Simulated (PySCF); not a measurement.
These compounds are isomers of formula C$_{8}$H$_{8}$ClP.

A. SMILES Clc1cc(C2CC2)ccp1
B. `Clc1ccc(C2CC2)pc1`
C. SMILES Clc1cpcc(C2CC2)c1
D. `Clc1ccc(P2CC2)cc1`
E. SMILES Clc1pcccc1C1CC1

Spectrum 1. 13C{1H} NMR (computed): δ 185.9 (C), 164.9 (CH), 152.9 (C), 138.2 (CH), 136.6 (CH), 21.3 (CH), 9.6 (CH2).

Spectrum 2. 13C{1H} NMR (computed): δ 151.2 (C), 145.5 (C), 140.1 (CH), 134.2 (CH), 11.7 (CH2).

Spectrum 3. 13C{1H} NMR (computed): δ 183.4 (C), 166.6 (CH), 155.5 (C), 137.3 (CH), 133.4 (CH), 20.9 (CH), 16.0 (CH2).

Spectrum 4. 13C{1H} NMR (computed): δ 160.6 (CH), 159.4 (CH), 158.9 (C), 151.2 (C), 128.5 (CH), 21.8 (CH), 15.6 (CH2).

Spectrum 5. 13C{1H} NMR (computed): δ 190.2 (C), 162.9 (CH), 146.3 (C), 139.2 (CH), 135.5 (CH), 25.1 (CH), 24.2 (CH2).

Computational details: structure optimised with GFN2-xTB, PBE0/pcSseg-1 with gauge-including orbitals, in PySCF 2.14 (rapidly exchanging positions averaged, a single conformation, relativity neglected, no solvent).

Referencing at the same level of theory: TMS for 13C (σ = 186.93 ppm). Splittings of carbon signals by F and P are missing where no couplings were computed. Shifts are as computed. Against solution values, carbons near 30 ppm lie about +3 ppm off and those near 130 ppm about +5 ppm; carbons on Cl a further +6 ppm. Of 1211 compounds with measured shifts, 218 miss one by over three times the rms of a fit or turn the order of signals round; such compounds aren't used in these exercises. Carbons bonded to Cl come out too deshielded.

Task: Which spectrum belongs to which compound?

Result: 1–E, 2–D, 3–A, 4–C, 5–B.

- Spectrum 1 (E): 7 13C signals; δC 138.2 is an aromatic CH; δC 136.6 is an aromatic CH.
- Spectrum 2 (D): 5 13C signals; δC 134.2 is an aromatic CH; δC 11.7 is a three-membered-ring carbon.
- Spectrum 3 (A): 7 13C signals; δC 137.3 is an aromatic CH; δC 133.4 is an aromatic CH.
- Spectrum 4 (C): 7 13C signals; δC 128.5 is an aromatic CH; δC 21.8 is a three-membered-ring carbon.
- Spectrum 5 (B): 7 13C signals; δC 139.2 is an aromatic CH; δC 135.5 is an aromatic CH.

Time and hardware: 5 timed runs behind this (PBE0/pcSseg-1 NMR shielding; inputs of 18 atoms) needed 32 s to 2.2 min of wall time each (median 48 s), on one thread of Arm Neoverse V1 or Intel Xeon 6975P-C (where recorded). Some hosts were shared with other jobs.
